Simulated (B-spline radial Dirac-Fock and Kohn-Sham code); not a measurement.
Level of theory: Dirac-Fock (average of configuration) total-energy differences with a finite nucleus, the Breit interaction including its frequency dependence, and self-energy and vacuum-polarisation corrections; a B-spline atomic structure program. Free neutral atoms.

Q: Order these X-ray lines by photon energy, lowest first.
A. Tl Lβ5
B. Sn Kα2
C. Sr Kβ2''
D. At Lβ1
E. Pa Lγ1
F. Po Lβ3

A: A (12644.0 eV), F (13635.6 eV), D (13873.6 eV), C (16084.5 eV), E (19561.4 eV), B (25042.0 eV).

Values without a named source are computed, but for edge energies of neutral atoms, which are taken from tables.
